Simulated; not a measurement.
Values are calculated unless marked as measured or tabulated.
All-electron atom: Cl in [Ne] 3s2 3p5. Level of theory: non-relativistic Kohn-Sham, AM05, spin-polarised, spherical densities, point nucleus; open shells are filled with parallel spins first (a radial shooting solver on a logarithmic mesh with Libxc functionals).

Local quantities along the radius. ELF = 1/(1 + alpha^2) is the electron localisation function; alpha = (tau - tau_W)/tau_unif compares the Pauli kinetic energy density with that of the uniform gas (summed over spins); -r V(r) is the screened charge that the Kohn-Sham potential of spin up presents (atomic units).

r (bohr)    ELF    alpha  -r V(r)
0.005418  1.000  0.01173    16.73
0.006943  1.000  0.01258    16.65
0.008897  1.000  0.01376    16.55
0.01131   1.000  0.01538    16.43
0.01449   1.000  0.01782    16.27
0.01843   1.000  0.02138    16.07
0.02361   0.999  0.02721    15.81
0.03002   0.999  0.03669    15.50
0.03846   0.997  0.05443    15.11
0.04929   0.992  0.08997    14.63
0.06266   0.973   0.1652    14.08
0.0803    0.890   0.3522    13.41
0.1021    0.619   0.7840    12.65
0.1308    0.297    1.537    11.76
0.1663    0.247    1.744    10.81
0.2131    0.462    1.080    9.772
0.2731    0.741   0.5908    8.644
0.3471    0.850   0.4206    7.533
0.4448    0.844   0.4292    6.421
0.5655    0.626   0.7728    5.388
0.7247    0.144    2.440    4.349
0.9212    0.149    2.391    3.531
1.181     0.675   0.6933    2.759
1.513     0.864   0.3970    2.049
1.923     0.844   0.4300    1.469
2.464     0.715   0.6316    1.006
3.133     0.438    1.133   0.6776
4.015     0.134    2.537   0.4514
5.104     0.021    6.900   0.3127
6.54      0.001    26.26   0.2116

On this mesh the ELF has minima near r = 0.15, 0.82 bohr, which separate the shells, and maxima near 0.39 (0.86), 1.7 (0.87).

Self-consistent cycle (total energy in hartree, residual of the potential): 1: -458.740186, 1e+00; 2: -458.773191, 8e-01; 3: -458.796090, 2e-02; 4: -458.796380, 1e-02; 5: -458.796385, 5e-03; 6: -458.796391, 2e-03; 7: -458.796392, 7e-05; 8: -458.796392, 1e-05; 9: -458.796392, 7e-06; 10: -458.796392, 3e-06; 11: -458.796392, 4e-07; 12: -458.796392, 4e-10.

The run behind this needed 0.1 s on one thread of Arm Neoverse V2. The host was shared, so the time is rough.
